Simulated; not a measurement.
Gas-phase electronic energies from the program, PBE0-D4/def2-TZVP geometries. CCSD(T)/CBS adds triple-zeta CCSD(T) − MP2 to the extrapolated MP2 energy (def2 sets, frozen cores). This one scheme is used for every species. DFT in def2-TZVPP. B3LYP here is the variant with VWN-RPA as its local correlation; programs differ in this. Each species was taken in one conformer, which may not be the lowest.

Reaction (formal exchange of groups at a B–N bond): `BN(B)C` + `CB(O)F` → `BCB(O)F` + `BNC`

Is it downhill or uphill in electronic energy at CCSD(T)/CBS, and by how much? (Estimate.)

Computed: Uphill: ΔE = +0.94 eV.

What do these levels give: PBE0-D4, B3LYP-D4, BHLYP-D4, CAM-B3LYP-D4, PBE0, HF/def2-TZVPP? (Best estimate.)

The program gave: PBE0-D4 0.87, B3LYP-D4 0.93, BHLYP-D4 0.97, CAM-B3LYP-D4 0.95, PBE0 0.86, HF/def2-TZVPP 1.01 eV.

What do rigid-rotor, harmonic-oscillator terms from PBE0-D4/def2-TZVP frequencies (298.15 K, 1 bar) make of the CCSD(T)/CBS value? (An estimate is asked.)

The calculation gave: ΔZPE = 0.00 eV, ΔH = +0.94 eV, ΔS = -1 J/(mol·K), ΔG = +0.94 eV. Modes under 50 cm⁻¹ make the entropy rough.

Largest T1 diagnostic among the species: 0.013.

In def2-TZVPP, CCSD(T) changes the Hartree–Fock value by −0.07 eV (the triples alone add −0.01 eV) and MP2 changes it by −0.04 eV. From PBE to PBE0 (25 % exact exchange), in def2-TZVPP and without D4, ΔE moves by +0.04 eV. Leaving LDA and LC-ωPBE aside and taking each functional with its dispersion term where it has one, the values, not all of them listed here, spread over 0.14 eV, from PBE-D4 to BHLYP-D4.

Wall times of runs on species here (8 to 11 atoms): LC-wPBE/def2-TZVPP single point (3 runs), 0.85 to 2.2 s each; PBE0-D4/def2-TZVPP single point (4 runs), 0.85 to 3.5 s each; B3LYP-D4/def2-TZVPP single point (4 runs), 1.1 to 4.6 s each; PBE0-D4/def2-TZVP vibrational analysis (4 runs), 28 s to 2.2 min each. They ran on 2 to 4 threads of various AMD EPYC, Arm Neoverse and Intel Xeon processors (where recorded). Some hosts were shared with other jobs. The program was a development build.
